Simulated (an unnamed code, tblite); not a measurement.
Removing an electron: Ti(C5H4Me)Br3 (C₆H₇Br₃Ti). Total charge 0; singlet. Geometry: r2SCAN-D4/def2-SVP. The unnamed code, gas phase; energy differences of separate SCF runs; the oxidised species was run as a doublet alone.

Cartesian coordinates in Å:
```
Ti 0.9931 -0.5557 0.9320
C -0.7819 0.0649 -0.4923
C -1.9874 -0.8077 -0.6174
C -0.5924 1.1211 0.4482
C 0.6982 1.6727 0.2552
C 1.3162 0.9739 -0.8196
C 0.4041 -0.0059 -1.2825
H -1.7233 -1.7931 -1.0275
H -2.7245 -0.3456 -1.2964
H -2.4747 -0.9559 0.3575
H -1.3066 1.4167 1.2161
H 1.1584 2.4588 0.8543
H 2.3312 1.1321 -1.1846
H 0.5894 -0.7297 -2.0756
Br 1.2865 -2.7533 0.0639
Br -0.3200 -0.9161 2.8855
Br 3.1336 0.0228 1.7833
```

The xTB rows come from tblite. Correlated methods freeze 38 core orbitals; core or outer-core shells of Ti, Br are correlated, in sets that lack core-valence functions. Single mean-field runs in def2-TZVP are fitted with def2-universal-jkfit.

(1) Estimate orbital energies and vertical ionisation energies at: GFN1-xTB; GFN2-xTB; PBE0-D4/def2-TZVP; PBE-QIDH/def2-TZVP.

## Answers

(1) 
```
             level  −HOMO (eV)  vertical IE (eV)  −LUMO (eV)  HOMO–LUMO gap (eV)                                   remarks
          GFN1-xTB       11.16             13.73        9.43                1.73                                         –
          GFN2-xTB       11.16             13.43        9.47                1.69                                         –
 PBE0-D4/def2-TZVP        7.46              9.00        2.97                4.49                                         –
PBE-QIDH/def2-TZVP           –              9.32           –                   –  test for broken spin undecided (singlet)
```

Run but left out: PBE-D4/def2-TZVP (charge +1 doublet: an occupied level 0.09 eV above an empty one).  Raw xTB energy differences between charge states are shifted by several eV; the methods need an empirical correction for them.

Timing (inputs of 17 atoms, on AMD EPYC 7R13 plus one NVIDIA H100 GPU), for example: PBE0-D4/def2-TZVP single point in the unnamed code (2 runs), 5.5 to 15 s each on one NVIDIA H100 GPU, with 2 threads. Each time covers all that its run computed. The hosts and some GPUs were shared with other jobs. The unnamed code was a development build.
